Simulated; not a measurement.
```yaml
crystal:
  periodic: [false, false, false]
  atoms:
    - {symbol: C, position_ang: [-1.806333, -0.350410, -0.690054]}
    - {symbol: Al, position_ang: [-0.013972, -0.041048, 0.011390]}
    - {symbol: C, position_ang: [1.019674, -1.440073, 0.905630]}
    - {symbol: C, position_ang: [0.828202, 1.749762, -0.179821]}
    - {symbol: F, position_ang: [-0.007899, 2.654695, -0.850622]}
    - {symbol: H, position_ang: [-2.494411, -0.657741, 0.104914]}
    - {symbol: H, position_ang: [-2.219636, 0.541055, -1.166976]}
    - {symbol: H, position_ang: [-1.808795, -1.160327, -1.427489]}
    - {symbol: H, position_ang: [1.963755, -1.082452, 1.324591]}
    - {symbol: H, position_ang: [0.446321, -1.898231, 1.718493]}
    - {symbol: H, position_ang: [1.257726, -2.250167, 0.206863]}
    - {symbol: H, position_ang: [1.775660, 1.705294, -0.734706]}
    - {symbol: H, position_ang: [1.080206, 2.195144, 0.792685]}
basis:
  gaussian: {orbitals: def2-TZVPD}
hamiltonian: {xc: {name: HF}}
correlation: {method: mp2, frozen_orbitals: {C: 0}}
output: {forces: true}
```

```sh
$ dft run in.yaml --threads 4 --pin off --events-out ev --progress --plain --max-ram 10444MiB
```

Output, abridged:

```
Functional definition: HF
Error: "frozen_orbitals" has no count for Al
```

**Question.** Something in this input is off. What?

**Answer.** Frozen orbitals are typed for one element alone, and the program wants a count for each. The program refused the input.
